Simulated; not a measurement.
Reactions of C4H10Si, SMILES `C[SiH2]C1CC1`.

Isolated molecules relaxed with PBE0-D4/def2-TZVP; ΔE leaves out vibrations. CCSD(T)/CBS is the MP2 limit (def2-TZVPP, def2-QZVPP) plus CCSD(T) − MP2 in def2-TZVPP, frozen cores. This one scheme is used for every species. DFT in def2-TZVPP. For Se outer-core shells are correlated without core-valence functions, which leaves a few kJ/mol of doubt a bond. Scalar relativity is left out up to krypton. One conformer a species, not always the lowest.

```
                                                             reaction  ωB97X-V (kJ/mol)  MP2/CBS(def2) (kJ/mol)  HF/CBS(def2) (kJ/mol)  PBE0-D4 (kJ/mol)
              `C[SiH2]C1CC1` + `C#CC#CC` → `CC#CC#CC1CC1` + `C[SiH3]`                 8                       9                      2                 2
                      `C[SiH2]C1CC1` + `FCS` → `C[SiH2]SCF` + `C1CC1`               -58                     -59                    -58               -61
`C[SiH2]C1CC1` + `O[SiH](F)[SeH]` → `CO[SiH](F)[SeH]` + `[SiH3]C1CC1`                96                     110                     86               102
                          `C[SiH2]C1CC1` + H–F → `C[SiH2]F` + `C1CC1`              -138                    -129                   -167              -127
                `C[SiH2]C1CC1` + `NB(O)F` → `C[SiH2]OB(N)F` + `C1CC1`              -104                    -100                   -128               -96
                `C[SiH2]C1CC1` + `OB(O)S` → `COB(O)S` + `[SiH3]C1CC1`                83                      96                     77                89
          `C[SiH2]C1CC1` + `OC(F)(F)F` → `C[SiH2]OC(F)(F)F` + `C1CC1`               -95                     -91                   -112               -85
                    `C[SiH2]C1CC1` + `FBF` → `FB(F)C1CC1` + `C[SiH3]`               -26                     -18                    -30               -26
```

Q: Give the CCSD(T)/CBS values in the same order. (Best estimate.)

A: the program gave: 12, -57, 103, -131, -102, 90, -92, -22 kJ/mol.

Largest T1 diagnostic: 0.013, for `FBF`.

Wall times of runs on species here (2 to 16 atoms): PBE0-D4/def2-TZVPP single point (20 runs), 0.15 to 9.5 s each on 2 to 4 threads, plus one NVIDIA H100 GPU for 3 of the runs; PBE0-D4/def2-TZVP vibrational analysis (15 runs), 1.2 s to 3.2 min each on 2 to 4 threads, plus one NVIDIA H100 GPU for one of the runs. They ran on various AMD EPYC, Arm Neoverse and Intel Xeon processors (where recorded). Some hosts and some GPUs were shared, and the program was a development build.
